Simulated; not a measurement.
Compare A (`C=N[SiH2][SiH2]O`) with its isomer B (`N[SiH2][SiH2]C=O`).

Computed with an electronic-structure code on PBE0-D4/def2-TZVP structures; ΔE is electronic, products minus reactants. CBS: MP2 limit from def2 TZ/QZ plus the TZ coupled-cluster correction, frozen cores. DFT in def2-TZVPP. B3LYP here is the variant with VWN-RPA as its local correlation; programs differ in this. Each species was taken in one conformer, which may not be the lowest.

A:

Z-matrix (Å, degrees):
```
Si
N 1 1.756
Si 1 2.349 2 99.3
H 1 1.496 2 112.6 3 -123.7
H 1 1.487 2 106.8 3 116.8
C 2 1.258 1 125.5 3 124.5
O 3 1.652 1 104.2 2 29.8
H 3 1.486 1 114.1 2 148.4
H 3 1.491 1 110.5 2 -90.0
H 6 1.101 2 124.0 1 3.1
H 6 1.096 2 120.4 1 -177.1
H 7 0.963 3 113.3 1 -18.5
```

B:

Z-matrix (Å, degrees):
```
Si
Si 1 2.348
N 1 1.722 2 108.8
H 1 1.488 2 109.8 3 -117.2
H 1 1.495 2 107.5 3 126.6
C 2 1.928 1 108.1 3 -175.4
H 2 1.487 1 111.2 3 -57.1
H 2 1.489 1 110.9 3 65.6
H 3 1.007 1 120.0 2 55.3
H 3 1.008 1 119.5 2 -161.9
O 6 1.204 2 122.5 1 88.1
H 6 1.117 2 118.1 1 -90.0
```

Problem. Which isomer does CCSD(T)/CBS put lower? Give the gap. (Best estimate.)

Solution. The program gave: A, by 21.6 kcal/mol.

Problem. Give E(B) − E(A) in kcal/mol with B3LYP-D4, ωB97M-V, BLYP-D4, B3LYP, HF/def2-TZVPP, CCSD(T)/def2-SVP, LDA (SPW92). (Estimate.)

Solution. Computed: B3LYP-D4 20.5, ωB97M-V 20.6, BLYP-D4 19.5, B3LYP 19.9, HF/def2-TZVPP 22.3, CCSD(T)/def2-SVP 17.6, LDA (SPW92) 19.2. None reverses the order clearly.

Problem. Does the order hold for the free energy at 298.15 K (harmonic terms from PBE0-D4)? (Estimate.)

Solution. The calculation gave: Yes: G(B) − G(A) = +19.8 kcal/mol, for one conformer each. Modes under 60 cm⁻¹, often nearly free rotors, make the harmonic entropy too high.

Largest T1 diagnostic: 0.015.

Leaving LDA and LC-ωPBE aside and taking each functional with its dispersion term where it has one, the values, not all of them listed here, spread over 4.7 kcal/mol, from PBE-D4 to BHLYP-D4. LDA lies +2.1 kcal/mol from PBE without D4. From r2SCAN to r2SCAN0 (25 % exact exchange), in def2-TZVPP and without D4, E(B) − E(A) moves by +0.9 kcal/mol.

Wall times of runs on species here (12 atoms): BLYP-D4/def2-TZVPP single point (2 runs), 2.4 to 4.5 s each; PBE-D4/def2-TZVPP single point (2 runs), 2.9 to 6.5 s each; BHLYP-D4/def2-TZVPP single point (2 runs), 3.7 to 7 s each; B97M-V/def2-TZVPP single point (2 runs), 11 to 13 s each; PBE0-D4/def2-TZVP relaxation (2 runs), 84 to 85 s each; CCSD(T)/def2-TZVPP single point (2 runs), 3.3 to 4.2 min each. They ran on 4 threads of Arm Neoverse V1. The hosts were shared with other jobs. The program was a development build.
